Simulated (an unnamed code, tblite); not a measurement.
Removing an electron: GaMe2(NH2) (C2H8GaN). Charge 0, multiplicity 1. Geometry: r2SCAN-D4/def2-SVP. The unnamed code, gas phase; energy differences of separate SCF runs; the oxidised species was run as a doublet alone.

```xyz
12

Ga   -0.062   -0.077   -0.095
C    -1.171    0.558    1.397
H    -2.197    0.162    1.348
H    -1.230    1.660    1.392
H    -0.733    0.265    2.366
C     1.851    0.286   -0.355
H     2.222   -0.117   -1.311
H     2.443   -0.165    0.459
H     2.053    1.370   -0.336
N    -0.885   -1.098   -1.356
H    -1.865   -1.362   -1.333
H    -0.427   -1.481   -2.176
```

The xTB rows come from tblite. HOMO above LUMO, or a gap near zero within one spin, warns that the state may not be the lowest or that an electron is smeared out.

```json
{"level": "GFN1-xTB", "−HOMO (eV)": "10.37", "vertical IE (eV)": "13.54", "−LUMO (eV)": "4.37", "HOMO–LUMO gap (eV)": "6.00", "remarks": "–"}
{"level": "GFN2-xTB", "−HOMO (eV)": "10.06", "vertical IE (eV)": "13.20", "−LUMO (eV)": "5.28", "HOMO–LUMO gap (eV)": "4.78", "remarks": "–"}
{"level": "PBE-D4/def2-TZVP", "−HOMO (eV)": "5.64", "vertical IE (eV)": "8.94", "−LUMO (eV)": "0.57", "HOMO–LUMO gap (eV)": "5.07", "remarks": "gap within one spin near zero (+1 doublet)"}
{"level": "r2SCAN-D4/def2-TZVP", "−HOMO (eV)": "5.91", "vertical IE (eV)": "9.02", "−LUMO (eV)": "0.27", "HOMO–LUMO gap (eV)": "5.64", "remarks": "gap within one spin near zero (+1 doublet)"}
{"level": "PBE0-D4/def2-TZVP", "−HOMO (eV)": "6.99", "vertical IE (eV)": "9.19", "−LUMO (eV)": "-0.23", "HOMO–LUMO gap (eV)": "7.22", "remarks": "–"}
```

  Raw xTB energy differences between charge states are shifted by several eV; the methods need an empirical correction for them.

Wall-clock times with 12 atoms in the input: PBE-D4/def2-TZVP single point in the unnamed code (2 runs), 3 to 8 s each on 4 threads; PBE0-D4/def2-TZVP single point in the unnamed code (2 runs), 6.5 to 10 s each on 4 threads; r2SCAN-D4/def2-TZVP single point in the unnamed code (2 runs), 5.5 to 14 s each on 4 threads. They ran on Intel Xeon at 2.5 GHz. Each time covers all that its run computed. The hosts were shared, so the times are rough. The unnamed code was a development build.
